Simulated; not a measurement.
`C[O][GaH][CH3]` + H₂O → `C[O][GaH][OH]` + CH₄ at 400 K and 1 bar (formal hydrolysis of a Ga–C bond).

Gas-phase electronic energies from the program, PBE0-D4/def2-TZVP geometries. CBS: MP2 limit from def2 TZ/QZ plus the TZ coupled-cluster correction, frozen cores. This one scheme is used for every species. For Ga outer-core shells are correlated without core-valence functions, which leaves a few kJ/mol of doubt a bond. Scalar relativity is left out up to krypton. One conformer a species, not always the lowest.

```json
{"species": "`C[O][GaH][CH3]`", "CCSD(T)/CBS energy (Eh)": "-2079.44369", "H − E (kJ/mol)": "254.0", "S (J/(mol·K))": "388.5"}
{"species": "H₂O", "CCSD(T)/CBS energy (Eh)": "-76.37941", "H − E (kJ/mol)": "69.8", "S (J/(mol·K))": "198.6"}
{"species": "`C[O][GaH][OH]`", "CCSD(T)/CBS energy (Eh)": "-2115.38867", "H − E (kJ/mol)": "193.6", "S (J/(mol·K))": "367.0"}
{"species": "CH₄", "CCSD(T)/CBS energy (Eh)": "-40.46206", "H − E (kJ/mol)": "131.3", "S (J/(mol·K))": "197.2"}
```

H − E and S are ideal-gas, rigid-rotor, harmonic terms from PBE0-D4/def2-TZVP, for one conformer and one mirror image of each species. 1 Eh = 2625.50 kJ/mol, R = 8.31446 J/(mol·K).

**Question.** By hand: ΔE, ΔH, ΔS and ΔG.

**Answer.** ΔE = (-2115.38867) + (-40.46206) − (-2079.44369) − (-76.37941) = -0.02763 Eh = -72.5 kJ/mol. Δ(H − E) = 193.6 + 131.3 − 254.0 − 69.8 = 1.1, so ΔH = -71.4 kJ/mol. ΔS = 367.0 + 197.2 − 388.5 − 198.6 = -22.9 J/(mol·K). ΔG = -71.4 − 400 × (-22.9)/1000 = -62.2 kJ/mol.

**Question.** By hand: the equilibrium constant, and the temperature at which ΔG would vanish if ΔH and ΔS stayed fixed.

**Answer.** log₁₀ K = −ΔG/(RT ln 10) = 8.1. ΔG = 0 at ΔH/ΔS = 3118 K, far beyond where these terms or the molecules hold.

ΔH outweighs TΔS. A doubt of 5 kJ/mol in ΔE shifts log₁₀ K by 0.7 here. Other conformers and mirror images would add mixing entropy, several J/(mol·K) or more a flexible species. Modes under 60 cm⁻¹, often nearly free rotors, make the harmonic entropy too high. These are equilibria of isolated gas molecules and say nothing of rates. Largest T1 diagnostic: 0.015 (customary marks: 0.02 for closed shells, 0.045 for open ones).

Wall-clock times of runs on species here (3 to 11 atoms): PBE0-D4/def2-TZVP relaxation (4 runs), 0.8 to 72 s each on 2 to 4 threads, plus one NVIDIA H100 GPU for one of the runs; PBE0-D4/def2-TZVP vibrational analysis (4 runs), 0.8 s to 2.4 min each on 2 to 4 threads, plus one NVIDIA H100 GPU for one of the runs. The processor was AMD EPYC 7R13 (where recorded). Some hosts and some GPUs were shared, and the program was a development build.
